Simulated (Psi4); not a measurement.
C₃H₉In (SMILES C[CH](C)[InH2]), singlet, geometry from GFN2-xTB (such geometries of metal compounds can be far from the true shape) (core potentials on In).

Here is a job for Psi4.
```
memory 2 GB

molecule mol {
0 1
  In   -0.263111    0.792936    0.222793
  H    -0.037935    1.330116    1.886461
  H    -0.667996    2.118465   -0.871535
  C     0.008320   -1.364767   -0.425607
  C     0.637364   -2.126011    0.730462
  C     0.853062   -1.399537   -1.691967
  H    -0.977258   -1.788911   -0.646892
  H     0.735091   -3.187721    0.494566
  H     1.631282   -1.733036    0.955756
  H     0.021969   -2.029895    1.629545
  H     0.417510   -0.751794   -2.458353
  H     0.907960   -2.413347   -2.094684
  H     1.869363   -1.055868   -1.489036
}

set basis def2-sv(p)
set reference rks

energy('cam-b3lyp')
print_variables()
```

Problem. What does this run give for the total energy, nuclear repulsion energy, dipole moment, number of basis functions?

Solution. 
The total energy is -309.6105 Eh and the nuclear repulsion energy is 190.1464 Eh. The dipole moment comes out as 1.07 D and the number of basis functions comes out as 86.

Problem. Roughly what does it cost on one core?

Solution. roughly 18 core-seconds.
